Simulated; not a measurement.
Geometry (Å), basis def2-TZVPD:
```xyz
3

Hf     0.00062    -0.00153    -0.16618
F      1.69377    -0.00684     0.67119
F     -1.69875     0.01905     0.65825
```

Output of a run of the program:

```
Functional definition: CAM-B3LYP
integrals: 0.05 GiB planned
799 factors; their error is unknown
integrals: 0.08 GiB planned
211 factors; integrals over basis functions are off by at most 6.6e-5 eV
mean field: 0.56 GiB planned
mean field evaluation 1: about -6715.4211 eV, gradient 8.1e1 eV
mean field evaluation 2: about -6396.6144 eV, gradient 2.8e2 eV
mean field evaluation 4: about -6735.2675 eV, gradient 4.0e0 eV
mean field evaluation 8: about -6735.3701 eV, gradient 1.9e-1 eV
mean field evaluation 16: about -6735.3956 eV, gradient 2.9e-3 eV
mean field evaluation 32: about -6735.3956 eV, gradient 3.9e-5 eV
mean field -6735.39555110 eV, -247.5212210877 hartree, gradient 3.9e-5 eV, S^2 0.750745; 3 other end points of the search recorded, 0 dependent functions left out
reference -6735.39566510 eV, -247.5212252774 hartree; 15, 14 occupied and 108, 109 virtual orbitals, 799 factors
Total energy: -6735.39566510 eV, -247.5212252774 hartree
```

Problem. Write an input that produces this run.

Solution. Several could match; the one computed here: 
Input:
```yaml
crystal:
  periodic: [false, false, false]
  atoms:
    - {symbol: Hf, position_ang: [0.00062220, -0.00152625, -0.16617974]}
    - {symbol: F, position_ang: [1.69377076, -0.00684155, 0.67118886]}
    - {symbol: F, position_ang: [-1.69874835, 0.01905151, 0.65824903]}
basis:
  gaussian:
    orbitals: def2-TZVPD
hamiltonian:
  xc: {name: CAM-B3LYP}
total_charge: 1
magnetization: {spin_polarized: true, initial_magnetization: 1}
```
